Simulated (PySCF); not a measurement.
# Spinor energies of Am⁹³⁺ (americium, charge +93)

Start: 1s2. Calculated with PySCF 2.14 in an uncontracted even-tempered set (15 s from 44 bohr⁻², ratio 2.6; 13 p from 57 bohr⁻², ratio 2.6; 6 d from 58 bohr⁻², ratio 2.8; 3 f from 2400 bohr⁻², ratio 2.8): generalised Hartree-Fock with the X2C-1e Hamiltonian and a Gaussian nucleus; spin-orbit coupling (SO) screened by Boettger's factors.

```json
{"spinor shell": "1s1/2", "electrons": "2", "ε, screened SO (eV)": "-140229.5", "weight of nominal j (screened SO)": "1.000", "rms radius, screened SO (bohr)": "0.0144"}
```

```csv
quantity,screened SO
E (hartree),-10388.46776
M_J,0
⟨J²⟩,0.000
⟨L²⟩,0.000
⟨S²⟩,0.000
```

Breit and QED terms are absent; they matter most for the inner s and p1/2 levels.

Densities and radii are taken from the X2C orbitals without a picture-change correction, which distorts them close to the nucleus.
